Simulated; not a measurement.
Reactions of B₂GeH₇N, SMILES `[BH2][GeH2][BH]N`.

Program: an electronic-structure code. Geometries: PBE0-D4/def2-TZVP. ΔE: electronic, gas phase. CCSD(T)/CBS adds triple-zeta CCSD(T) − MP2 to the extrapolated MP2 energy (def2 sets, frozen cores). This one scheme is used for every species, atoms too. DFT in def2-TZVPP. Open shells (•) are unrestricted, without spin–orbit coupling. Spin–orbit coupling would lower the free atoms: a little for B; clearly for Ge. Elements past krypton have def2 core potentials. For Br, Ge, Te outer-core shells are correlated without core-valence functions, so the limit isn't a true one: a few kJ/mol of doubt a bond, and 10 to 20 or more in all where bonds break to atoms. Scalar relativity is left out up to krypton. Each species was taken in one conformer, which may not be the lowest.

```
                                                                reaction  ωB97M-V (kJ/mol)  HF/CBS(def2) (kJ/mol)  CCSD(T)/CBS(def2) (kJ/mol)
                     `[BH2][GeH2][BH]N` + HCl → `[BH2][GeH2][Cl]` + `BN`               -79                   -108                         -70
                     `[BH2][GeH2][BH]N` + HBr → `[BH2][GeH2][Br]` + `BN`               -88                   -117                         -80
                           `[BH2][GeH2][BH]N` + H₂ → BH₃ + `N[BH][GeH3]`               -26                    -55                         -19
                                   `[BH2][GeH2][BH]N` → `BBN` + `[GeH2]`               168                    135                         186
                             `[BH2][GeH2][BH]N` → 2 B• + Ge• + 7 H• + N•              3573                   2665                        3560
       `[BH2][GeH2][BH]N` + `CN[SiH2]F` → `BN(C)[SiH2]F` + `N[BH][GeH3]`              -149                   -145                        -143
         `[BH2][GeH2][BH]N` + `N[SiH2]CO` → `BN[SiH2]CO` + `N[BH][GeH3]`              -147                   -154                        -140
`[BH2][GeH2][BH]N` + `[AlH2][SiH3]` → `[BH2][AlH][SiH3]` + `N[BH][GeH3]`                17                     12                          19
             `[BH2][GeH2][BH]N` + `NC[TeH]` → `BNC[TeH]` + `N[BH][GeH3]`              -173                   -168                        -166
        `[BH2][GeH2][BH]N` + `O[SiH2]F` → `[BH2][GeH2][O][SiH2]F` + `BN`               -37                    -72                         -33
```

Largest T1 diagnostic: 0.014, for B•.

Wall times of runs on species here (2 to 13 atoms): PBE0-D4/def2-TZVPP single point (21 runs), 0.05 to 6.5 s each on 2 to 4 threads; B97M-V/def2-TZVPP single point (17 runs), 0.15 to 14 s each on 2 to 4 threads; wB97M-V/def2-TZVPP single point (21 runs), 0.15 to 20 s each on 2 to 4 threads; PBE0-D4/def2-TZVP relaxation (21 runs), 0.15 to 45 s each on 2 to 4 threads; CCSD(T)/def2-TZVPP single point (21 runs), 0.1 s to 7.9 min each on 2 to 4 threads, plus one NVIDIA H100 GPU for one of the runs; PBE0-D4/def2-TZVP vibrational analysis (17 runs), 0.15 s to 3.2 min each on 2 to 4 threads. They ran on various AMD EPYC and Arm Neoverse processors (where recorded). Some hosts and some GPUs were shared, and the program was a development build.
